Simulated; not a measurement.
Program: an electronic-structure code.

The input (input.yaml):

```yaml
crystal:
  periodic: [false, false, false]
  atoms:
    - { symbol: Si, position_ang: [0.0, 0.0, 0.0] }
    - { symbol: Si, position_ang: [0.0, 0.0, 2.57] }
    - { symbol: H, position_ang: [-1.3148, -0.4067, 3.0574] }
    - { symbol: H, position_ang: [1.0096, -0.9353, 3.0574] }
    - { symbol: H, position_ang: [0.3052, 1.342, 3.0574] }
    - { symbol: F, position_ang: [1.4994, 0.0, -0.5295] }
    - { symbol: F, position_ang: [-0.7489, 1.2974, -0.5295] }
    - { symbol: F, position_ang: [-0.7489, -1.2974, -0.5295] }
    - { symbol: O, position_ang: [-1.879, 0.006, 0.6243] }
    - { symbol: Al, position_ang: [-3.1955, -0.9552, -0.0907] }
    - { symbol: H, position_ang: [-2.9298, -2.4224, -0.5493] }
    - { symbol: H, position_ang: [-4.615, -0.3303, -0.2589] }
    - { symbol: H, position_ang: [-1.3879, 0.0044, 1.7744] }
basis:
  gaussian: { orbitals: def2-SVP }
hamiltonian:
  xc: hf
neb:
  order_check: false
  images: 5
  f_tol: 0.05
  max_iterations: 8
  final_atoms:
    - { symbol: Si, position_ang: [0.0, 0.0, 0.0] }
    - { symbol: Si, position_ang: [0.0, 0.0, 2.57] }
    - { symbol: H, position_ang: [-1.3148, -0.4067, 3.0574] }
    - { symbol: H, position_ang: [1.0096, -0.9353, 3.0574] }
    - { symbol: H, position_ang: [0.3052, 1.342, 3.0574] }
    - { symbol: F, position_ang: [1.4994, 0.0, -0.5295] }
    - { symbol: F, position_ang: [-0.7489, 1.2974, -0.5295] }
    - { symbol: F, position_ang: [-0.7489, -1.2974, -0.5295] }
    - { symbol: O, position_ang: [-1.879, 0.006, 0.6243] }
    - { symbol: Al, position_ang: [-3.1955, -0.9552, -0.0907] }
    - { symbol: H, position_ang: [-2.9298, -2.4224, -0.5493] }
    - { symbol: H, position_ang: [-4.615, -0.3303, -0.2589] }
    - { symbol: H, position_ang: [-1.3879, 0.0044, 1.7744] }
  initial_path: idpp
  optimiser: quickmin
```

Command:

```bash
$ dft run input.yaml --threads 4 --pin off --max-ram 5120MiB --backend cpu --events-out ev --progress --plain --runs-dir out
```

Task: What does the program answer?

Result: The input was rejected before any iteration.

```
Error: YAML parse error: error: line 41 column 14: unknown variant `quickmin`, expected one of quadratic_models, fire, lbfgs
  --> <input>:41:14
   |
39 |     - { symbol: H, position_ang: [-1.3879, 0.0044, 1.7744] }
40 |   initial_path: idpp
41 |   optimiser: quickmin
   |              ^ unknown variant `quickmin`, expected one of quadratic_models, fire, lbfgs
```

Time and hardware: the run behind this (13 atoms in its input) lasted 0.02 s of wall time on 4 threads of Arm Neoverse V2. The host was shared, so the time is rough. The program was a development build.
